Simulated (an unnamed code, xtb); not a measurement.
## Two structures of C2H5BBe

We compare X, `[BeH][CH]=BC`, a singlet, with Y, a singlet given by its coordinates. Both are isolated molecules in the gas phase, relaxed with B3LYP-D3(BJ)/def2-SVP.

X (Å):

```xyz
9

C    -1.1131    0.3543    1.4948
C     1.2153    1.9573    2.1718
B    -0.0630    1.1785    1.8398
Be   -0.5552   -1.0853    0.9380
H    -2.1923    0.5299    1.5444
H    -0.0633   -2.2382    0.4925
H     2.0881    1.3185    1.9454
H     1.3134    2.8736    1.5675
H     1.2730    2.2253    3.2391
```

Y (Å):

| atom | x (Å) | y (Å) | z (Å) |
| --- | --- | --- | --- |
| C | -0.6609 | 0.4702 | 1.3784 |
| C | 0.5923 | 0.6386 | 1.7925 |
| B | -2.0619 | 0.3148 | 1.1583 |
| Be | -1.4866 | 0.9041 | 2.8491 |
| H | -1.5237 | 1.3084 | 4.1147 |
| H | -2.7855 | 0.4349 | 2.1795 |
| H | -2.6873 | 0.1188 | 0.1552 |
| H | 1.0766 | 1.6255 | 1.8260 |
| H | 1.2257 | -0.2090 | 2.0946 |

Close contacts (Å): C1–C2 1.33, C1–B3 1.43, C1–Be4 1.74, B3–Be4 1.88, C2–H8 1.10, C2–H9 1.10, B3–H6 1.26, B3–H7 1.20, Be4–H5 1.33, Be4–H6 1.53.

Energies in hartree; the thermal terms are from B3LYP-D3(BJ)/def2-SVP harmonic frequencies (ideal gas, rigid rotor, one conformer each, 298.15 K, 1 atm) and include the zero-point energy:

|  | X | Y |
| --- | --- | --- |
| E, CCSD(T)/def2-TZVP | −118.519801 | −118.500816 |
| zero-point energy | 0.061846 | 0.060799 |
| H(298 K) − E | 0.068894 | 0.067276 |
| G(298 K) − E | 0.033446 | 0.033503 |

**Question.** Work out ΔE, ΔE₀, ΔH and ΔG for X → Y in kJ/mol (1 Eh = 2625.50 kJ/mol) and the equilibrium ratio [Y]/[X].

**Answer.** 1. ΔE = −118.500816 − (−118.519801) = +0.018985 Eh = +49.85 kJ/mol.
2. ΔE₀ = ΔE + ΔZPE = +0.018985 + (−0.001047) Eh = +47.10 kJ/mol.
3. ΔH = ΔE + (−0.001618) Eh = +45.60 kJ/mol.
4. ΔG = ΔE + (+0.000057) Eh = +49.99 kJ/mol, so ΔS = (ΔH − ΔG)/T = −14.7 J/(mol K).
5. kT = 0.9442 mEh, so K = [Y]/[X] = exp(−ΔG/kT) = exp(−20.17) ≈ 1.7 × 10^−9.

Structure X is favoured at this temperature. An error of 4 kJ/mol in ΔG would change K by a factor of 5. GFN2-xTB gave ΔE the other sign. Mirror images and further conformers aren't counted.

Other levels gave ΔE = −11.4 (GFN2-xTB); +156.5 (HF/STO-3G, GFN2-xTB geometries); +59.8 (r2SCAN-D4/def2-SVP, GFN2-xTB geometries); +56.1 (B3LYP-D3(BJ)/def2-SVP); +90.5 (HF/def2-TZVP); +54.3 (MP2/def2-TZVP) kJ/mol. The correlated steps freeze 3 core orbitals; the last core shell of Be is correlated, in a basis made for valence electrons. Programs: unnamed code, xtb 6.7.1.

Wall time of the runs with 9 atoms in the input: unnamed code (10 runs), 0.12 to 80 s each. They ran on one thread of Arm Neoverse V2. The times give a sense of scale. The hosts were shared with other jobs. The unnamed code was a development build.
